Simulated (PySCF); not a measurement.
Computed shifts of a molecule C2H4BFO2, HF/pcSseg-1 in PySCF, GIAO, gas phase, equivalent atoms averaged, in ppm (number of nuclei): ¹³C: 69.6 (1), 58.0 (1). ¹⁹F: -61.6 (1). ¹H: 4.57 (1), 4.26 (1), 4.17 (1), 1.25 (1). References: ¹⁷O against H2O (σ = 333.0 ppm); ¹³C against TMS (σ = 192.6 ppm); ¹¹B against BF3 (σ = 102.7 ppm); ¹⁹F against CFCl3 (σ = 238.5 ppm); ¹H against TMS (σ = 31.99 ppm), references at their B3LYP-D3(BJ)/def2-TZVP geometries, non-relativistic. Geometry optimised at PBE0-D3(BJ)/def2-SVP. The values are those of a single conformer.

Which molecule gave these data?
(A) C=C(F)B(O)O
(B) CC1OB(F)O1
(C) O[C@@H]1COB1F
(D) CC(=O)OBF

C, O[C@@H]1COB1F
